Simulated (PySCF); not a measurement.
Calculation: B3LYP-D3(BJ)/def2-TZVP // B3LYP-D3(BJ)/def2-SVP (PySCF 2.14.0). Gas-phase values, no solvent. B3LYP has the VWN-RPA correlation part, as in Gaussian. Delta-SCF ions had no search for a lower state. Excitations are Tamm–Dancoff values on a coarser integration grid. The basis has no diffuse functions, so Rydberg states are missing or too high.

Reference species (SMILES): `FC(c1cc([SiH3])ccc1)(F)F` (neutral, multiplicity 1).

| Property | Result |
|---|---|
| S1–T1 gap (TDA) | 1.20 eV |
| T1 excitation (TDA) | 3.99 eV |
| dipole moment | 2.49 D |
| vertical ionisation energy (Delta-SCF) | 9.54 eV |

Changed species: `[SiH3]c1ccccc1C(F)(F)F`.

Question: Give the shifts of the S1–T1 gap (TDA), T1 excitation (TDA), dipole moment and vertical ionisation energy (Delta-SCF).

Answer: the S1–T1 gap (TDA) goes up by 0.02 eV, to 1.22 eV; the T1 excitation (TDA) drops by 0.03 eV, to 3.96 eV; the dipole moment rises by 0.37 D, to 2.86 D; the vertical ionisation energy (Delta-SCF) falls by 0.03 eV, to 9.51 eV.
